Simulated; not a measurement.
Mt I, 109 electrons, occupied as [Rn] 5f14 6d7 7s2 (a chosen configuration; the ground configuration is not known). Calculated with a radial shooting solver on a logarithmic mesh with Libxc functionals: Dirac Kohn-Sham, AM05, spin-unpolarised, spherical densities, point nucleus; open shells fill j = l - 1/2 first.

Normalised radial functions P(r) = r R(r) (large component), r in bohr:

r	6p3/2	7p1/2
0.000542	0.0009	0.0062
0.0007524	0.0016	0.0078
0.001036	0.0028	0.0097
0.001438	0.0050	0.0124
0.001981	0.0088	0.0158
0.00275	0.0153	0.0204
0.003787	0.0260	0.0263
0.005257	0.0436	0.0341
0.007239	0.0699	0.0432
0.01005	0.1078	0.0531
0.01384	0.1534	0.0606
0.01921	0.1972	0.0601
0.02646	0.2101	0.0437
0.03673	0.1511	0.0044
0.05058	-0.0031	-0.0486
0.07021	-0.2074	-0.0834
0.09669	-0.2792	-0.0502
0.1342	-0.0480	0.0534
0.1848	0.3189	0.1143
0.2566	0.3038	0.0125
0.3534	-0.2410	-0.1449
0.4906	-0.5549	-0.0922
0.6756	0.0027	0.1529
0.9378	0.8269	0.2421
1.291	1.0182	0.0081
1.793	0.6382	-0.3496
2.469	0.2386	-0.5569
3.427	0.0489	-0.5430
4.72	0.0052	-0.3835
6.552	0.0002	-0.1980
9.023	0.0000	-0.0739
12.53	0.0000	-0.0174

6p3/2: eigenvalue -43.273 eV, 4 radial nodes at r = 0.0503, 0.140, 0.312, 0.675 bohr, <r> = 1.33 bohr, 90 % of the charge inside 1.91 bohr. 7p1/2 (empty): eigenvalue -2.372 eV, 5 radial nodes at r = 0.0378, 0.115, 0.263, 0.558, 1.30 bohr, <r> = 3.65 bohr, 90 % of the charge inside 5.65 bohr.

The run behind this needed 0.26 s of wall time on one thread of Intel Xeon Platinum 8488C. The host was shared, so the time is rough.
